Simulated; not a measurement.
Values are calculated unless marked as measured or tabulated.
Ionisation of the curium ion Cm50+, [Kr] 4d10, to Cm51+, [Kr] 4d9, under several functionals. Scalar-relativistic Kohn-Sham, spin-polarised, spherical densities, finite nucleus; open shells are filled with parallel spins first (spin-orbit coupling, left out, can overturn this in heavy ions); a radial shooting solver on a logarithmic mesh with Libxc functionals.

| functional | E(Cm50+) (hartree) | Exc (hartree) | IE (eV) | -e(HOMO) (eV) | <r> HOMO (bohr) | IE error (eV) |
|---|---|---|---|---|---|---|
| LDA (Slater exchange, Perdew-Wang correlation) | -29476.5730 | -392.7186 | 3007.1 | 2972.0 | 0.2991 | +31.1 |
| B86b exchange with PBE correlation | -29494.3578 | -410.3494 | 3007.8 | 2972.8 | 0.2991 | +31.8 |
| PBE | -29492.5834 | -408.5931 | 3007.6 | 2972.6 | 0.2991 | +31.6 |
| BP86 | -29495.3364 | -411.3225 | 3007.9 | 2972.9 | 0.2990 | +31.9 |
| r2SCAN | -29496.5432 | -409.1612 | 3010.5 | 2976.1 | 0.2992 | +34.5 |
| MS2 meta-GGA | -29492.7937 | -407.3564 | 3008.6 | 2974.1 | 0.2992 | +32.6 |
| LDA (Slater exchange, VWN5 correlation) | -29476.5919 | -392.7376 | 3007.1 | 2972.0 | 0.2991 | +31.1 |
| LDA (Slater exchange, Perdew-Zunger correlation) | -29476.5937 | -392.7396 | 3007.1 | 2972.0 | 0.2991 | +31.1 |
| exchange-only LDA | -29470.6350 | -386.7684 | 3003.9 | 2968.9 | 0.2991 | +27.9 |

NIST Atomic Spectra Database: 2976 eV (theoretical). Closest: exchange-only LDA. The Delta-SCF values span 6.64 eV, the total energies 25.91 hartree. The highest occupied level is 4d. Open shells are spherical and high-spin; term and fine-structure splittings are not resolved. Spin-orbit splitting is averaged out at the scalar-relativistic level.

Cost: 18 timed runs behind this took 0.16 to 0.2 s of wall time each (median 0.19 s), on one thread (processor not recorded).
